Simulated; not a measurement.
Results at the PBE0-D4/def2-TZVP geometry: HOMO energy (B3LYP/def2-TZVPP) -8.66 eV; size of the dipole moment (PBE/def2-TZVPP) 1.81 D; HOMO–LUMO gap (ωB97M-V/def2-TZVPP) 11.87 eV.

Question: Which molecule gave them?
A. `CC(C)BCl`
B. `COB(N)Br`
C. `CB(Cl)Br`
D. `C#CB(F)F`

Answer: D. The others give `COB(N)Br`: -7.51, 1.51, 12.26; `CC(C)BCl`: -7.97, 1.24, 11.23; `CB(Cl)Br`: -8.11, 1.35, 11.30.

B3LYP here is the variant with VWN-RPA as its local correlation; programs differ in this.

Wall times of runs on species here: PBE0-D4/def2-TZVP vibrational analysis (3 runs), 31 s to 3.2 min each. They ran on 2 to 4 threads of Arm Neoverse V1 (where recorded). Some shared hosts; development build.
